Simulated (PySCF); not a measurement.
## Finite-field polarisability of Xe⁺ (xenon, charge +1)

[Kr] 4d10 5s2 5p5, 2P determinant. Computed with PySCF 2.14 in ANO-RCC-VTZP, with scalar relativity by spin-free X2C-1e. Frozen: [Kr] 4d10. Energy changes in a uniform field (μhartree):

| axis | F (au) | HF | MP2 | CCSD | CCSD(T) |
| --- | --- | --- | --- | --- | --- |
| x | 0.0038 | -97.467 | -96.694 | -96.461 | -96.363 |
| x | 0.0076 | -389.872 | -386.778 | -385.846 | -385.453 |
| y | 0.0038 | -98.309 | -97.601 | -97.288 | -97.226 |
| y | 0.0076 | -393.243 | -390.413 | -389.157 | -388.911 |

By symmetry the remaining axis equals y.

Task: Derive α along x at CCSD(T) from the two fields.

Result: With ΔE = −αF²/2 − γF⁴/24, α = −(16 ΔE(F) − ΔE(2F))/(6F²) = 13.35 bohr³.

Task: And the mean polarisability at each level?

Result: The components xx, yy, zz at CCSD(T) are 13.35, 13.47, 13.47, the third axis being equal by symmetry to one of the two computed. Means: HF 13.58, MP2 13.48, CCSD 13.44, CCSD(T) 13.43 bohr³.

The basis has no added diffuse functions, which lowers α.
